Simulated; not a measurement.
`BOCCS` and `[SiH3]OCCS` differ in one atom or group.

PBE0-D4/def2-TZVP geometries, multiplicity 1. Each molecule was computed in one conformer, which needn't be the lowest.

| property | `BOCCS` |
| --- | --- |
| HOMO–LUMO gap (B3LYP/def2-TZVPP) / eV | 6.12 |
| LUMO energy (B3LYP/def2-TZVPP) / eV | -0.79 |
| HOMO energy (PBE0/def2-TZVPP) / eV | -7.15 |
| zero-point energy (PBE0-D4/def2-TZVP) / kJ/mol | 242.4 |
| LUMO energy (ωB97M-V/def2-TZVPP) / eV | 1.30 |
| HOMO energy (ωB97M-V/def2-TZVPP) / eV | -9.40 |

Question: What does the change do to each property? (Best estimate.)

Answer: the program gave:
```tsv
property	`[SiH3]OCCS`	shift
HOMO–LUMO gap (B3LYP/def2-TZVPP) / eV	6.64	0.52
LUMO energy (B3LYP/def2-TZVPP) / eV	-0.15	0.64
HOMO energy (PBE0/def2-TZVPP) / eV	-7.03	0.12
zero-point energy (PBE0-D4/def2-TZVP) / kJ/mol	250.8	8.4
LUMO energy (ωB97M-V/def2-TZVPP) / eV	1.76	0.46
HOMO energy (ωB97M-V/def2-TZVPP) / eV	-9.28	0.12
```

With PBE0 the HOMO rises by 0.12 eV and the LUMO rises by 0.62 eV, so the gap widens by about 0.50 eV. PBE moves the HOMO by 0.13 eV and ωB97M-V by 0.12 eV. The zero-point energy changes by 8.4 kJ/mol with +3 modes.

B3LYP here is the variant with VWN-RPA as its local correlation; programs differ in this.

Positive LUMOs are unbound, so they and the gaps depend on the basis.

Wall times of runs on species here (12 to 13 atoms): PBE0-D4/def2-TZVPP single point (2 runs), 2.8 to 4.9 s each; B97M-V/def2-TZVPP single point (2 runs), 12 to 15 s each; PBE0-D4/def2-TZVP relaxation (2 runs), 37 to 38 s each; PBE0-D4/def2-TZVP vibrational analysis (2 runs), 2.9 to 4.7 min each. They ran on 4 threads of Arm Neoverse V2 (where recorded). Some hosts were shared, and the program was a development build.
